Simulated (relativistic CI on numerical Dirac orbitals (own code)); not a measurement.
## Slater and spin-orbit integrals, Rg¹⁰³⁺

These numbers are calculated, not measured: Dirac-Coulomb-Breit CI, separate exchange-only KLI orbitals for each configuration, model QED (radiative potential, 1s self-energy scaled to tabulated hydrogen-like ionisation energies up to Z = 110 and extrapolated), unscaled Slater integrals (own radial code, finite nucleus).

Slater integrals F^k, G^k are unscaled and averaged over j, outside the closed core 1s2; ζ comes from projecting the Hamiltonian with its Breit term on Σ l·s of the shell.

- 2s2 2p4: F^2(2p,2p) = 2.2347e+06, ζ(2p) = 5.6973e+07 cm⁻¹; <r>(2p) = 0.03957, <r^2>(2p) = 0.001978 (bohr units).
- 2s 2p5: G^1(2s,2p) = 2.6041e+06, ζ(2p) = 5.6984e+07 cm⁻¹; <r>(2s) = 0.04025, <r^2>(2s) = 0.001993, <r>(2p) = 0.03958, <r^2>(2p) = 0.00198 (bohr units).
- 2s2 2p3 3s: F^2(2p,2p) = 2.2429e+06, ζ(2p) = 5.7403e+07, G^1(2p,3s) = 281730 cm⁻¹; <r>(2p) = 0.03942, <r^2>(2p) = 0.001964, <r>(3s) = 0.09989, <r^2>(3s) = 0.01158 (bohr units).

Averages of the first 10 configurations, taken without configuration mixing, which lowers the lowest level and can move excited configurations by several eV; other configurations of the list can lie among them:

```
Configuration  Parity  States  Average energy above the lowest level (eV)
      2s2 2p4    even      15                                      7065.1
       2s 2p5     odd      12                                     14901.7
          2p6    even       1                                     22851.9
   2s2 2p3 3s     odd      40                                     29111.9
   2s2 2p3 3p    even     120                                     31389.1
   2s2 2p3 3d     odd     200                                     32971.6
       2p5 3s     odd      12                                     44831.1
    2s 2p4 3s    even      60                                     36914.4
       2p5 3p    even      36                                     47079.4
       2p5 3d     odd      60                                     48666.3
```

The run behind this needed 0.6 s on one thread (processor not recorded).
